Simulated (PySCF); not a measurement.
AlF2, charge +1, quintet, geometry from GFN2-xTB of the parent state (such geometries of metal compounds can be far from the true shape) (a higher spin typed on purpose: for a closed-shell molecule this is an excited state); PySCF with MP2/def2-SV(P).

Here is a job for PySCF.
```python
from pyscf import gto, scf, mp

mol = gto.M(
    atom='''
Al    0.00000000    0.00000000    0.00000000
F     0.00000000    0.00000000    1.61313589
F    -0.00000000   -0.00000000   -1.61313589
''',
    basis='def2-sv(p)',
    charge=1,
    spin=4,
    verbose=3,
)

mf = scf.UHF(mol)
mf.kernel()

pt = mp.MP2(mf)
pt.kernel()
print('E(MP2) = %.10f' % pt.e_tot)
```

The log (banner, timings and long lists left out):

```
converged SCF energy = -439.599969298377  <S^2> = 6.0471033  2S+1 = 5.018806
E(UMP2) = -440.24292537734  E_corr = -0.642956078963301
E(SCS-UMP2) = -440.087345257899  E_corr = -0.487375959521952
E(MP2) = -440.2429253773
```
